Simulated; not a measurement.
# Match the barriers

Saddle point of CH4BCl2F, closed shell (CH₃BCl₂ ([CH3][B]([Cl])[Cl]) + HF → BCl₂F ([F][B]([Cl])[Cl]) + CH₄; bonds formed: B1–F6, C2–H5; bonds broken: B1–C2, H5–F6), PBE0-D4/def2-TZVP structure:

B1  (-0.825, 0.050, -0.118)
C2  (0.897, 0.084, -0.072)
Cl3  (-1.437, -0.866, -1.516)
Cl4  (-1.535, 1.645, 0.225)
H5  (0.092, -0.587, 0.852)
F6  (-0.975, -0.862, 1.189)
H7  (1.447, -0.829, -0.313)
H8  (1.389, 0.658, 0.719)
H9  (0.948, 0.707, -0.967)
(Å)

Program: an electronic-structure code. Basis: def2-TZVPP, with def2-QZVPP for the basis limit. Cores are frozen in the correlated methods. Extrapolation: Hartree–Fock as exp(−7.88 √X), correlation as X^−2.97. Four methods, as single points on the PBE0-D4 structures, gave these electronic barriers from the start structure: 25.73, 28.92, 37.11, 49.18 kcal/mol.

(1) The methods were, in alphabetical order, BHLYP-D4, HF, PBE-D4, PBE0-D4. Which gave which? (A judgement: the text doesn't fix the answer.)

No T1 diagnostic of these runs exceeds 0.011. The end structure is not quite a true minimum (one mode of 48i cm⁻¹).

Answers

(1) Computed: PBE-D4 25.73; PBE0-D4 28.92; BHLYP-D4 37.11; HF 49.18 kcal/mol. For comparison, CCSD(T) at an estimated basis limit (MP2 extrapolated from triple and quadruple zeta, plus CCSD(T) − MP2 in triple zeta) gives 33.41 kcal/mol.

Labels in which every atom is bracketed show which atoms are joined, not bond orders.

For scale, one of the runs: CCSD(T)/def2-TZVPP, 233 basis functions, launched by `dft run in.yaml --threads 4 --pin off --events-out ev --progress --plain --max-ram 9574MiB`. Time: 2.1 min of wall clock on 4 CPU threads of an Arm Neoverse V1; the host was shared. Peak host memory: 4.1 GiB.
